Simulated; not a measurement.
Reactions of CH8SiSn, SMILES `[CH3][SnH2][SiH3]`.

Isolated molecules relaxed with PBE0-D4/def2-TZVP; ΔE leaves out vibrations. CCSD(T)/CBS adds triple-zeta CCSD(T) − MP2 to the extrapolated MP2 energy (def2 sets, frozen cores). This one scheme is used for every species, atoms too. Functionals use def2-TZVPP. Open shells (•) are unrestricted, without spin–orbit coupling. Spin–orbit coupling would lower the free atoms: a little for Cl. def2 core potentials past Kr. For Br, Ga, Ge, In, Se, Sn outer-core shells are correlated without core-valence functions, so the limit isn't a true one: a few kJ/mol of doubt a bond, and 10 to 20 or more in all where bonds break to atoms. Scalar relativity is left out up to krypton. Each species was taken in one conformer, which may not be the lowest. Close contacts that the SMILES don't draw, and that count in the energies: Br···B 2.50 Å in `B[SiH](Cl)Br`.

```tsv
reaction	CCSD/CBS(def2) (eV)	ωB97X-V (eV)	MP2/CBS(def2) (eV)	HF/CBS(def2) (eV)
`[CH3][SnH2][SiH3]` + `O=[CH][GeH2][Cl]` → `[SiH3][SnH3]` + `[CH3][GeH]([Cl])[CH]=O`	-0.17	-0.22	-0.15	-0.21
`[CH3][SnH2][SiH3]` + H₂Se → `[CH3][SnH2][SeH]` + SiH₄	-0.62	-0.58	-0.68	-0.74
`[CH3][SnH2][SiH3]` + `[OH][In]([Cl])[Cl]` → `[SiH3][O][In]([Cl])[Cl]` + `[CH3][SnH3]`	-0.75	-0.74	-0.73	-1.06
`[CH3][SnH2][SiH3]` + `CC[SeH]` → `CC[Se][SiH3]` + `[CH3][SnH3]`	-0.31	-0.32	-0.36	-0.38
`[CH3][SnH2][SiH3]` + `[SH][SnH3]` → `[SiH3][S][SnH3]` + `[CH3][SnH3]`	-0.35	-0.37	-0.41	-0.42
`[CH3][SnH2][SiH3]` + `[Cl][GaH][Cl]` → `[CH3][SnH2][SiH2]Cl` + `[Cl][GaH2]`	0.32	0.32	0.29	0.39
`[CH3][SnH2][SiH3]` + Cl• → `[CH3][SnH][SiH3]`• + HCl	-1.16	-1.15	-1.34	-0.79
`[CH3][SnH2][SiH3]` + `C=NC(N)(F)F` → `NC(F)(F)[SiH3]` + `C=[N][SnH2][CH3]`	0.63	0.68	0.57	0.68
`[CH3][SnH2][SiH3]` + `N=[CH][SnH3]` → `[SiH3]/N=[CH]\[SnH3]` + `[CH3][SnH3]`	-0.02	-0.06	-0.07	-0.14
`[CH3][SnH2][SiH3]` + `B[SiH](Cl)Br` → `[CH3][SnH]([SiH3])[Cl]` + `B[SiH2]Br`	-0.17	-0.11	-0.05	-0.54
```

(1) Give the CCSD(T)/CBS values in the same order. (Estimate.)

Largest T1 diagnostic: 0.015, for `[SiH3]/N=[CH]\[SnH3]`.

Results:

(1) Computed: -0.17, -0.61, -0.72, -0.31, -0.36, 0.32, -1.20, 0.61, -0.03, -0.09 eV.

Wall times of runs on species here (2 to 12 atoms): PBE0-D4/def2-TZVPP single point (27 runs), 0.2 to 6.5 s each; wB97X-V/def2-TZVPP single point (27 runs), 0.6 to 15 s each; PBE0-D4/def2-TZVP relaxation (27 runs), 0.65 to 84 s each; CCSD(T)/def2-TZVPP single point (27 runs), 0.25 s to 6 min each; PBE0-D4/def2-TZVP vibrational analysis (22 runs), 1.5 s to 3.2 min each. They ran on 2 to 4 threads of various AMD EPYC and Arm Neoverse processors (where recorded). Some hosts were shared, and the program was a development build.
